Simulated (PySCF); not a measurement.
PySCF was given this input:
```python
from pyscf import gto, scf

mol = gto.M(
    atom='''
C     1.17235399   -0.51759579    0.06293167
Si   -0.45520809    0.16575315   -0.02265336
H     3.75383905    1.50400278    0.04155343
H    -1.16628321    1.45656207   -0.11024969
H    -1.52777651   -0.82780188   -0.00599886
''',
    basis='6-311g**',
    spin=1,
    verbose=3,
)

mf = scf.UHF(mol)
mf.kernel()
mo_i, mo_e, stable_i, stable_e = mf.stability(internal=True, external=True, return_status=True, nroots=6, tol=1e-6)
print('internally stable:', stable_i, ' externally stable:', stable_e)
if not stable_i:
    umf = mf.copy()
    umf.scf_summary = {}
    umf.kernel(umf.make_rdm1(mo_i, mf.mo_occ))
```

Problem. One C–H bond is stretched to three times its length. What does the first SCF of this run, before the instability is followed, give for the number of basis functions, nuclear repulsion energy, <S^2>, Mulliken (on the basis functions themselves) charges in atom order?

Solution. 
```yaml
number_of_basis_functions: 62
nuclear_repulsion_energy: 40.5143 Eh
"<S^2>": 0.762
Mulliken (on the basis functions themselves) charges in atom order: C1 -0.26, Si2 0.77, H3 -0.31, H4 -0.10, H5 -0.11
```

The <S^2> and charges belong to the first SCF solution (-328.1275 Eh), which is internally unstable and not the ground state. Following the instability leads to a lower solution at -328.2702 Eh with <S^2> = 1.756.
